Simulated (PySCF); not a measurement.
`CB(/C=C/C=C/C)C`, C$_{7}$H$_{13}$B

Geometry (Å), atoms numbered from 1 in this order:
```xyz
21

C     4.382    0.081    0.403
C     2.983   -0.381    0.203
C     1.876    0.331    0.485
C     0.532   -0.159    0.272
C    -0.607    0.525    0.538
B    -2.039   -0.023    0.278
C    -2.249   -1.475   -0.314
C    -3.298    0.867    0.598
H     4.422    1.098    0.821
H     4.940    0.077   -0.549
H     4.929   -0.594    1.083
H     2.852   -1.390   -0.211
H     1.978    1.342    0.899
H     0.458   -1.173   -0.144
H    -0.483    1.536    0.952
H    -3.303   -1.785   -0.362
H    -1.693   -2.237    0.258
H    -1.845   -1.519   -1.342
H    -3.891    0.369    1.389
H    -3.974    0.912   -0.274
H    -3.079    1.893    0.930
```

Computed, not measured: PySCF, TDDFT LC-wPBE/def2-SVPD excited states, vertical, gas phase. Geometry: PBE0-D3(BJ)/def2-SVP.

(1) Give the one- and two-photon strengths of the lowest singlets.

Results:

(1) δ for parallel linear polarisation; σ at the peak of a Lorentzian of half width 0.1 eV, single beam; Ω is circular over linear.
```
state  E (eV)      f  photon λ (nm)  δ (au)  σ (GM)     Ω                                main
   S1    5.04  0.900            492    1020    9.49  0.66                      HOMO→LUMO 0.96
   S2    5.66  0.001            438    1.69    0.02  1.32  HOMO−1→LUMO 0.49, HOMO−2→LUMO 0.41
   S3    5.96  0.000            416    3.47    0.04  0.74  HOMO−2→LUMO 0.47, HOMO−1→LUMO 0.37
   S4    7.25  0.002            342    7.54    0.14  1.47  HOMO−4→LUMO 0.41, HOMO→LUMO+1 0.23
   S5    7.26  0.000            341    24.7    0.48  1.50  HOMO→LUMO+1 0.35, HOMO−4→LUMO 0.31
```

Among these, the strongest one-photon state is S1, the strongest two-photon state S1, with a dipole change of 3.7 D (relaxed, norm of the difference vector).

Timing: the PySCF run behind this (21 atoms in its input) took 2.2 min of wall time on one thread of Arm Neoverse N1. The host was shared with other jobs.
